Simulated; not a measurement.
## Ligand exchange: GeH(CH3)3 + SiH3(CN) → GeH(CH3)2(SiH3) + C2H3N

Species: GeH(CH3)3, singlet; SiH3(CN) (silyl cyanide), singlet; GeH(CH3)2(SiH3), singlet; C2H3N (acetonitrile) `CC#N`, singlet. The partners trade CH3 for SiH3: Ge–CH3 and C–SiH3 bonds give way to Ge–SiH3 and C–CH3.

Shapes, held fixed at every level: PBE0-D4/def2-TZVP. Programs: an electronic-structure code. Electronic energies: no zero-point or thermal term.

Q: Estimate ΔE of this reaction.

A: The highest level, CCSD(T)/def2-TZVPP, gives ΔE = +22.4 kJ/mol; the levels span -0.8 to +27.8. They disagree on the sign: 7 of 8 are positive. The column of differences is taken from that level and isn't an error. No measured value is set beside it here. Relativity is left out for Ge. Outer-core shells of Ge are correlated in most correlated rows, in sets that cover them unevenly.

| level | kind | ΔE (kJ/mol) | less CCSD(T)/def2-TZVPP |
| --- | --- | --- | --- |
| HF/def2-TZVPP | Hartree–Fock | +22.9 | +0.5 |
| PBE-D4/def2-TZVPP | GGA | -0.8 | -23.2 |
| r2SCAN-D4/def2-TZVPP | meta-GGA | +9.3 | -13.1 |
| B3LYP-D4/def2-TZVPP | global hybrid | +11.1 | -11.3 |
| wB97M-V/def2-TZVPP | range-separated hybrid | +18.5 | -3.9 |
| wB97X-V/def2-TZVPP | range-separated hybrid | +14.5 | -7.9 |
| MP2/def2-TZVPP | perturbation theory | +27.8 | +5.4 |
| CCSD(T)/def2-TZVPP | coupled cluster or CI | +22.4 | 0.0 |

Cost: 27 timed runs behind this (inputs of 6 to 14 atoms) took 0.45 s to 2.8 min of wall time each (median 3.1 s), on 2 to 4 threads of various AMD EPYC, Arm Neoverse and Intel Xeon processors, plus one NVIDIA H100 GPU for 6 of the runs. The hosts and some GPUs were shared, and the program was a development build.
